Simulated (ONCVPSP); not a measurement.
Tl (Z = 81): ONCV pseudisation with PBE, fully relativistic reference atom.

ONCVPSP 4.0.1 was run on this input:

```
# ATOM AND REFERENCE CONFIGURATION
# atsym  z   nc   nv     iexc    psfile
  Tl 81.00   12    3        4      upf
#
#   n    l    f
    1    0    2.00
    2    0    2.00
    2    1    6.00
    3    0    2.00
    3    1    6.00
    3    2   10.00
    4    0    2.00
    4    1    6.00
    4    2   10.00
    4    3   14.00
    5    0    2.00
    5    1    6.00
    5    2   10.00
    6    0    2.00
    6    1    1.00
#
# PSEUDOPOTENTIAL AND OPTIMIZATION
# lmax
    2
#
#   l,   rc,      ep,       ncon, nbas, qcut
    0    2.20    0.00    3    6    2.60
    1    2.40    0.00    4    9    3.70
    2    1.60    0.00    5    9   11.10
#
# LOCAL POTENTIAL
# lloc, lpopt,  rc(5),   dvloc0
    4    5    1.05    3.00
#
# VANDERBILT-KLEINMAN-BYLANDER PROJECTORs
# l, nproj, debl
    0    2    1.60
    1    2    2.20
    2    2    1.80
#
# MODEL CORE CHARGE
# icmod, fcfact, rcfact
    3    4.00    1.60
#
# LOG DERIVATIVE ANALYSIS
# epsh1, epsh2, depsh
   -2.00    5.00    0.02
#
# OUTPUT GRID
# rlmax, drl
    6.00    0.01
#
# TEST CONFIGURATIONS
# ncnf
    4
# nvcnf
#   n    l    f
    3
    5    2   10.00
    6    0    2.00
    6    1    0.00
#
    3
    5    2   10.00
    6    0    1.00
    6    1    0.00
#
    3
    5    2   10.00
    6    0    0.00
    6    1    0.00
#
    3
    5    2   10.00
    6    0    0.00
    6    1    3.00
#
```

Command:

```bash
oncvpspr.x < Tl.dat > Tl.out
```

Output (shortened: citation, most of the input echo, consistency checks and plot data are left out):

```
ONCVPSP  (Optimized Norm-Conservinng Vanderbilt PSeudopotential)
relativistic version 4.0.1

#   n    l    f        energy (Ha)
    1    0    2.00    -3.1417148D+03
    2    0    2.00    -5.5888532D+02
    2    1    6.00    -4.6045451D+02    -5.3637900D+02
    3    0    2.00    -1.3338255D+02
    3    1    6.00    -1.0637627D+02    -1.2325607D+02
    3    2   10.00    -8.6107438D+01    -8.9711239D+01
    4    0    2.00    -2.9767576D+01
    4    1    6.00    -2.1304392D+01    -2.5408064D+01
    4    2   10.00    -1.3436944D+01    -1.4202350D+01
    4    3   14.00    -4.1012779D+00    -4.2702685D+00
    5    0    2.00    -4.7997560D+00
    5    1    6.00    -2.5954840D+00    -3.3383872D+00
    5    2   10.00    -5.3579531D-01    -6.1648038D-01
    6    0    2.00    -3.4989882D-01
    6    1    1.00    -7.7573952D-02    -1.1566164D-01

Reference configufation results
  iterations    25
  all-electron total energy (Ha)   -2.02888594D+04

Begin loop to  construct optimized pseudo wave functions
and semi-local pseudopoentials for all angular momenta

   Wellstate for l =  0  n =  8 kap= -1
     eigenvalue =   1.2501
     asymptotic potential =   1.7501
     half-point radius =  5.1774

Calculating optimized projector #   1

 for l=   0

    Fraction of norm inside rc  0.427917
    Optimizing pswf for qcut=   2.59 a_B^-1,  ecut=   3.36 Ha
    Residual kinetic energy error=  8.06D-03 Ha

    Energy error per electron        Cutoff
         Ha          eV             Ha
         0.01000     0.27211        3.16
         0.00100     0.02721       15.11
         0.00010     0.00272       25.49
         0.00001     0.00027       52.47

Calculating optimized projector #   2

 for l=   0

    Fraction of norm inside rc  0.107819
    Optimizing pswf for qcut=   2.59 a_B^-1,  ecut=   3.36 Ha
    Residual kinetic energy error=  3.71D-02 Ha

    Energy error per electron        Cutoff
         Ha          eV             Ha
         0.01000     0.27211        4.24
         0.00100     0.02721       11.40
         0.00010     0.00272       20.79
         0.00001     0.00027       33.97

   Wellstate for l =  1  n =  8 kap= -2
     eigenvalue =   2.1224
     asymptotic potential =   2.6224
     half-point radius =  4.4951

Calculating optimized projector #   1

 for l=   1

    Fraction of norm inside rc  0.144947
    Optimizing pswf for qcut=   3.71 a_B^-1,  ecut=   6.87 Ha
    Residual kinetic energy error=  9.11D-06 Ha

    Energy error per electron        Cutoff
         Ha          eV             Ha
         0.01000     0.27211        0.94
         0.00100     0.02721        3.90
         0.00010     0.00272        5.42
         0.00001     0.00027        7.50

Calculating optimized projector #   2

 for l=   1

    Fraction of norm inside rc  0.144377
    Optimizing pswf for qcut=   3.71 a_B^-1,  ecut=   6.87 Ha
    Residual kinetic energy error=  2.22D-03 Ha

    Energy error per electron        Cutoff
         Ha          eV             Ha
         0.01000     0.27211        5.45
         0.00100     0.02721       24.69
         0.00010     0.00272       58.46
         0.00001     0.00027       72.63

   Wellstate for l =  1  n =  8 kap=  1
     eigenvalue =   2.0843

Calculating optimized projector #   1

 for l=   1

    Fraction of norm inside rc  0.251088
    Optimizing pswf for qcut=   3.71 a_B^-1,  ecut=   6.87 Ha
    Residual kinetic energy error=  1.02D-04 Ha

    Energy error per electron        Cutoff
         Ha          eV             Ha
         0.01000     0.27211        1.52
         0.00100     0.02721        4.99
         0.00010     0.00272        7.30
         0.00001     0.00027       30.29

Calculating optimized projector #   2

 for l=   1

    Fraction of norm inside rc  0.146354
    Optimizing pswf for qcut=   3.71 a_B^-1,  ecut=   6.87 Ha
    Residual kinetic energy error=  2.01D-03 Ha

    Energy error per electron        Cutoff
         Ha          eV             Ha
         0.01000     0.27211        5.84
         0.00100     0.02721        7.52
         0.00010     0.00272       19.25
         0.00001     0.00027       41.23

   Wellstate for l =  2  n =  6 kap= -3
     eigenvalue =   1.2642
     asymptotic potential =   1.7642
     half-point radius =  2.7804

Calculating optimized projector #   1

 for l=   2

    Fraction of norm inside rc  0.692249
    Optimizing pswf for qcut=  11.11 a_B^-1,  ecut=  61.74 Ha
    Residual kinetic energy error=  1.34D-07 Ha

    Energy error per electron        Cutoff
         Ha          eV             Ha
         0.01000     0.27211       17.43
         0.00100     0.02721       24.14
         0.00010     0.00272       43.11
         0.00001     0.00027       51.07

Calculating optimized projector #   2

 for l=   2

    Fraction of norm inside rc  0.152205
    Optimizing pswf for qcut=  11.11 a_B^-1,  ecut=  61.74 Ha
    Residual kinetic energy error=  6.86D-08 Ha

    Energy error per electron        Cutoff
         Ha          eV             Ha
         0.01000     0.27211       17.26
         0.00100     0.02721       22.45
         0.00010     0.00272       40.88
         0.00001     0.00027       49.66

   Wellstate for l =  2  n =  6 kap=  2
     eigenvalue =   1.1835

Calculating optimized projector #   1

 for l=   2

    Fraction of norm inside rc  0.728365
    Optimizing pswf for qcut=  11.11 a_B^-1,  ecut=  61.74 Ha
    Residual kinetic energy error=  1.34D-07 Ha

    Energy error per electron        Cutoff
         Ha          eV             Ha
         0.01000     0.27211       18.74
         0.00100     0.02721       23.69
         0.00010     0.00272       42.22
         0.00001     0.00027       50.79

Calculating optimized projector #   2

 for l=   2

    Fraction of norm inside rc  0.147563
    Optimizing pswf for qcut=  11.11 a_B^-1,  ecut=  61.74 Ha
    Residual kinetic energy error=  6.59D-08 Ha

    Energy error per electron        Cutoff
         Ha          eV             Ha
         0.01000     0.27211       18.41
         0.00100     0.02721       23.12
         0.00010     0.00272       39.16
         0.00001     0.00027       49.12

Construct Vanderbilt / Kleinmman-Bylander projectors

B matrix Hermiticity error, ll=  0  kap= -1
   1   2   -1.0823D-04

  Orthonormal projector coefficients  1.1415E+01  1.2842E+00

B matrix Hermiticity error, ll=  1  kap= -2
   1   2   -9.5933D-05

  Orthonormal projector coefficients  6.7387E+00  6.8523E-01

B matrix Hermiticity error, ll=  1  kap=  1
   1   2   -1.1869D-04

  Orthonormal projector coefficients  7.3193E+00  6.1062E-01

B matrix Hermiticity error, ll=  2  kap= -3
   1   2    3.3580D-04

  Orthonormal projector coefficients  6.2918E+00  7.0992E-01

B matrix Hermiticity error, ll=  2  kap=  2
   1   2    3.5678D-04

  Orthonormal projector coefficients  6.0277E+00  7.1223E-01

 Orthonormal scalar projector coefficients, l =  1
  6.8363E+00  5.9892E-01  1.5617E-01  1.1578E-03

 Orthonormal spin-orbit projector coefficients, l =  1
 -1.4213E+00  9.2064E-01  1.7618E-01 -1.2846E-02

 Orthonormal scalar projector coefficients, l =  2
  6.1827E+00  7.1326E-01  1.0329E-03  4.7796E-05

 Orthonormal spin-orbit projector coefficients, l =  2
  1.7555E-01 -8.2007E-02  1.1728E-02 -5.7308E-04

Model core correction analysis
  based on d2Exc/dn_idn_j

d2excae - all-electron derivatives

   -1.506660D-02   -7.041167D-03   -2.715977D-03
   -7.040896D-03   -1.870460D-02   -1.377587D-02
   -2.715640D-03   -1.377476D-02   -1.972742D-02

d2excps - pseudofunction derivatives with no core correction

   -2.785091D-02   -1.070726D-02   -3.779043D-03
   -1.070656D-02   -2.369227D-02   -1.753082D-02
   -3.778241D-03   -1.752986D-02   -2.431376D-02

rms 2nd derivative error    5.443517E-03

rmatch, rhocmatch    1.1122    7.4554

Teter function model core charge with specified parameters

d2excps - pseudofunction derivatives with core correction

   -1.711183D-02   -8.600889D-03   -3.401370D-03
   -8.600582D-03   -2.169127D-02   -1.676859D-02
   -3.400656D-03   -1.676697D-02   -2.392374D-02

rms 2nd derivative error    2.459140E-03

Pseudoatom total energy  -51.014038

Diagnostic tests using Vanderbilt-Kleinman-Bylander pseudopotentials
  relativistic with J = L +/- 1/2 projectors

   l  kap   rcore       rmatch      e in        delta e    norm test   slope test

   0  -1   2.2129304   2.2801198  -0.3498988   0.0000511   1.0000716   1.0006946
   0  -1   2.2129304   2.2801198   1.2501012   0.0000022   1.0003201   1.0003201

   1  -2   2.4062431   2.4793018  -0.0775740  -0.0000001   1.0000161   1.0000100
   1   1   2.4062431   2.4793018  -0.1156616   0.0000015   1.0000278   1.0000285
   1  -2   2.4062431   2.4793018   2.1224261   0.0000019   1.0002485   1.0002485
   1   1   2.4062431   2.4793018   2.0500466   0.0000088   1.0002313   1.0002313

   2  -3   1.6020527   1.6506945  -0.5357953  -0.0000062   1.0001317   1.0001700
   2   2   1.6020527   1.6506945  -0.6164804   0.0000089   1.0001479   1.0001473
   2  -3   1.6020527   1.6506945   1.2642047   0.0000211   1.0003978   1.0003978
   2   2   1.6020527   1.6506945   1.2298555   0.0000270   1.0004052   1.0004052

Diagnostic tests using Vanderbilt-Kleinman-Bylander pseudopotentials
  relativistic with scalar and spin-orbit non-local projectors

   l  kap   rcore       rmatch      e in        delta e    norm test   slope test

   0  -1   2.2129304   2.2801198  -0.3498988   0.0000511   1.0000716   1.0006946
   0  -1   2.2129304   2.2801198   1.2501012   0.0000022   1.0003201   1.0003201

   1  -2   2.4062431   2.4793018  -0.0775740  -0.0000047   0.9999853   1.0000938
   1   1   2.4062431   2.4793018  -0.1156616  -0.0000057   1.0000057   1.0004360
   1  -2   2.4062431   2.4793018   2.1224261   0.0000010   1.0002445   1.0002445
   1   1   2.4062431   2.4793018   2.0500466   0.0000084   1.0002341   1.0002341

   2  -3   1.6020527   1.6506945  -0.5357953  -0.0001583   1.0001397   0.9999694
   2   2   1.6020527   1.6506945  -0.6164804  -0.0001459   1.0001584   0.9999802
   2  -3   1.6020527   1.6506945   1.2642047  -0.0001060   1.0003554   1.0003554
   2   2   1.6020527   1.6506945   1.2298555  -0.0000771   1.0003618   1.0003618

Ghost test for J = L + 1/2

 Testing for bound ghosts
   n   l    E NL Schr. Eq   E Basis Diag.   E Cutoff

       0                       -7.009389     25.58  WARNING - GHOST(-)
   1   0       -0.349848       -0.348226     25.58

       1                       -2.659249     67.91  WARNING - GHOST(-)
   2   1       -0.077574       -0.060711     67.91

   3   2       -0.535802       -0.534819    172.84

 Testing for highly-localized positive-energy ghosts
       l    <radius>/rc     E Basis Diag.   E Cutoff

       0        0.744160        4.003995     25.58  WARNING - GHOST(+)

Ghost test for J = L - 1/2

 Testing for bound ghosts
   n   l    E NL Schr. Eq   E Basis Diag.   E Cutoff

       0                       -7.009389     25.58  WARNING - GHOST(-)
   1   0       -0.349848       -0.348226     25.58

       1                       -1.854386     67.91  WARNING - GHOST(-)
   2   1       -0.115660       -0.107260     67.91

   3   2       -0.616472       -0.615853    172.84

 Testing for highly-localized positive-energy ghosts
       l    <radius>/rc     E Basis Diag.   E Cutoff

       0        0.744160        4.003995     25.58  WARNING - GHOST(+)

Test configuration 0

   n   l kap    f        eae           eps        diff
   1   0  -1  2.0000-3141.71484576
   2   0  -1  2.0000 -558.88532118
   2   1  -2  4.0000 -460.45451334
   2   1   1  2.0000 -536.37900036
   3   0  -1  2.0000 -133.38254698
   3   1  -2  4.0000 -106.37627269
   3   1   1  2.0000 -123.25606798
   3   2  -3  6.0000  -86.10743793
   3   2   2  4.0000  -89.71123906
   4   0  -1  2.0000  -29.76757613
   4   1  -2  4.0000  -21.30439189
   4   1   1  2.0000  -25.40806384
   4   2  -3  6.0000  -13.43694397
   4   2   2  4.0000  -14.20234999
   4   3  -4  8.0000   -4.10127791
   4   3   3  6.0000   -4.27026849
   5   0  -1  2.0000   -4.79975597
   5   1  -2  4.0000   -2.59548399
   5   1   1  2.0000   -3.33838724
   5   2  -3  6.0000   -0.53579531   -0.53580152   -6.21E-06
   5   2   2  4.0000   -0.61648038   -0.61647152    8.86E-06
   6   0  -1  2.0000   -0.34989882   -0.34984769    5.11E-05
   6   1  -2  0.6667   -0.07757395   -0.07757402   -6.38E-08
   6   1   1  0.3333   -0.11566164   -0.11566018    1.46E-06

    Total energies and differences
      AE_ref= -2.02888594E+04  AE_tst= -2.02888594E+04  dif=  0.00E+00
      PS_ref= -5.10140377E+01  PS_tst= -5.10140377E+01  dif= -1.42E-14
      PSP excitation error=  1.42E-14

Test configuration 1

   n   l kap    f        eae           eps        diff
   1   0  -1  2.0000-3141.98509091
   2   0  -1  2.0000 -559.15448336
   2   1  -2  4.0000 -460.72372554
   2   1   1  2.0000 -536.64833563
   3   0  -1  2.0000 -133.65158312
   3   1  -2  4.0000 -106.64531641
   3   1   1  2.0000 -123.52512025
   3   2  -3  6.0000  -86.37641999
   3   2   2  4.0000  -89.98022146
   4   0  -1  2.0000  -30.03661755
   4   1  -2  4.0000  -21.57343191
   4   1   1  2.0000  -25.67710674
   4   2  -3  6.0000  -13.70595873
   4   2   2  4.0000  -14.47136768
   4   3  -4  8.0000   -4.37028243
   4   3   3  6.0000   -4.53927311
   5   0  -1  2.0000   -5.06890389
   5   1  -2  4.0000   -2.86514767
   5   1   1  2.0000   -3.60775134
   5   2  -3  6.0000   -0.80425015   -0.80321615    1.03E-03
   5   2   2  4.0000   -0.88536368   -0.88415982    1.20E-03
   6   0  -1  2.0000   -0.59942235   -0.59986660   -4.44E-04
   6   1  -2  0.0000   -0.28775339   -0.28775339    0.00E+00
   6   1   1  0.0000   -0.34097113   -0.34097113    0.00E+00

    Total energies and differences
      AE_ref= -2.02888594E+04  AE_tst= -2.02886656E+04  dif=  1.94E-01
      PS_ref= -5.10140377E+01  PS_tst= -5.08200659E+01  dif=  1.94E-01
      PSP excitation error= -1.97E-04

Test configuration 2

   n   l kap    f        eae           eps        diff
   1   0  -1  2.0000-3142.37892460
   2   0  -1  2.0000 -559.54423036
   2   1  -2  4.0000 -461.11347118
   2   1   1  2.0000 -537.03842733
   3   0  -1  2.0000 -134.04139299
   3   1  -2  4.0000 -107.03513015
   3   1   1  2.0000 -123.91493991
   3   2  -3  6.0000  -86.76601184
   3   2   2  4.0000  -90.36979834
   4   0  -1  2.0000  -30.42654504
   4   1  -2  4.0000  -21.96327471
   4   1   1  2.0000  -26.06701283
   4   2  -3  6.0000  -14.09565562
   4   2   2  4.0000  -14.86109307
   4   3  -4  8.0000   -4.75990986
   4   3   3  6.0000   -4.92891020
   5   0  -1  2.0000   -5.45839353
   5   1  -2  4.0000   -3.25478496
   5   1   1  2.0000   -3.99739601
   5   2  -3  6.0000   -1.18539506   -1.18609339   -6.98E-04
   5   2   2  4.0000   -1.26818373   -1.26857224   -3.89E-04
   6   0  -1  1.0000   -0.93221875   -0.93567414   -3.46E-03
   6   1  -2  0.0000   -0.57055120   -0.57055120    0.00E+00
   6   1   1  0.0000   -0.64209563   -0.64209563    0.00E+00

    Total energies and differences
      AE_ref= -2.02888594E+04  AE_tst= -2.02879017E+04  dif=  9.58E-01
      PS_ref= -5.10140377E+01  PS_tst= -5.00544872E+01  dif=  9.60E-01
      PSP excitation error= -1.91E-03

Test configuration 3

psatom_r: WARNING lschvkbb convergence error n,l,kap,iter=   2   1  -2

ea(ii),et,emin,emax -8.486649E-02 -9.335314E-02 -9.335314E-02 -9.335314E-02
run_config_r: WARNING for fully non-local PS atom,
 WARNING no output for configuration 4

Test configuration 4

   n   l kap    f        eae           eps        diff
   1   0  -1  2.0000-3141.85073311
   2   0  -1  2.0000 -559.01757098
   2   1  -2  4.0000 -460.58660799
   2   1   1  2.0000 -536.51129629
   3   0  -1  2.0000 -133.51565211
   3   1  -2  4.0000 -106.50937489
   3   1   1  2.0000 -123.38911751
   3   2  -3  6.0000  -86.24028816
   3   2   2  4.0000  -89.84404867
   4   0  -1  2.0000  -29.90119675
   4   1  -2  4.0000  -21.43792761
   4   1   1  2.0000  -25.54164634
   4   2  -3  6.0000  -13.57033822
   4   2   2  4.0000  -14.33576502
   4   3  -4  8.0000   -4.23468287
   4   3   3  6.0000   -4.40367547
   5   0  -1  2.0000   -4.93380354
   5   1  -2  4.0000   -2.72946807
   5   1   1  2.0000   -3.47252780
   5   2  -3  6.0000   -0.66038702   -0.66509739   -4.71E-03
   5   2   2  4.0000   -0.74277818   -0.74766115   -4.88E-03
   6   0  -1  0.0000   -0.43377511   -0.43377511    0.00E+00
   6   1  -2  2.0000   -0.12907930   -0.12892981    1.49E-04
   6   1   1  1.0000   -0.17820533   -0.17857740   -3.72E-04

    Total energies and differences
      AE_ref= -2.02888594E+04  AE_tst= -2.02883098E+04  dif=  5.50E-01
      PS_ref= -5.10140377E+01  PS_tst= -5.04629219E+01  dif=  5.51E-01
      PSP excitation error= -1.54E-03
```

Note: ghosts flagged at negative energy: s at -190.7 eV, p3/2 at -72.4 eV, p1/2 at -50.5 eV; GHOST(+) flagged for s at 109.0 eV. A true bound ghost makes a file unfit for plane-wave use.

The run took about 5.1 s on one core of a shared server CPU.
